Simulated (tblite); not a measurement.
Parent: `[CH:1]#[C:2][CH2:3][Si@@H:4]1[CH2:5][C@H:6]1[F:7]` with C2–C3–Si4–C5 27°, C5H7FSi.

Structures optimised with GFN2-xTB, isolated species. One conformer each, not checked by frequencies here.

```tsv
coordinate of the parent	value
C1≡C2	1.197 Å
C2–C3	1.444 Å
C3–Si4	1.905 Å
Si4–C5	1.886 Å
C5–C6	1.535 Å
C6–F7	1.376 Å
Si4–C6	1.896 Å
C1–C2–C3	179.5°
C2–C3–Si4	111.7°
C3–Si4–C5	118.8°
C3–Si4–C6	117.9°
C5–Si4–C6	47.9°
Si4–C5–C6	66.4°
C5–C6–F7	114.7°
Si4–C6–C5	65.7°
Si4–C6–F7	120.0°
```

How does the shared frame change in `[NH2:1][CH2:2][C:3]#[C:4][CH2:5][Si@@H:6]1[CH2:7][C@H:8]1[F:9]` with H–N1–C2–C3 60° and -59°, C4–C5–Si6–C7 26°, C6H10FNSi? Atoms pair as C1 = C3, C2 = C4, C3 = C5, Si4 = Si6, C5 = C7, C6 = C8, F7 = F9 (parent first).

```
   parent   relative  value in the relative  change
    C1≡C2      C3≡C4                1.200 Å  +0.003
    C2–C3      C4–C5                1.446 Å  +0.002
   C3–Si4     C5–Si6                1.905 Å   0.000
   Si4–C5     Si6–C7                1.888 Å  +0.002
    C5–C6      C7–C8                1.535 Å   0.000
    C6–F7      C8–F9                1.375 Å  -0.001
   Si4–C6     Si6–C8                1.896 Å   0.000
 C1–C2–C3   C3–C4–C5                 178.4°    -1.1
C2–C3–Si4  C4–C5–Si6                 110.9°    -0.8
C3–Si4–C5  C5–Si6–C7                 118.4°    -0.4
C3–Si4–C6  C5–Si6–C8                 117.0°    -0.9
C5–Si4–C6  C7–Si6–C8                  47.9°     0.0
Si4–C5–C6  Si6–C7–C8                  66.4°     0.0
 C5–C6–F7   C7–C8–F9                 114.7°     0.0
Si4–C6–C5  Si6–C8–C7                  65.8°    +0.1
Si4–C6–F7  Si6–C8–F9                 120.3°    +0.3
```

No shared bond changes by more than 0.004 Å. Bonds of the relative outside the shared frame: N1–C2 1.458, C2–C3 1.458 Å. Point group C1 → C1.

The numbers are calculated, not measured.

Run times: of two timed runs behind this (GFN2-xTB geometry optimisation; inputs of 14 to 19 atoms), the shorter took 0.77 s of wall time and the longer 2.3 s, on one thread of Arm Neoverse N1 or Arm Neoverse V1. The hosts were shared with other jobs, which can slow a run.
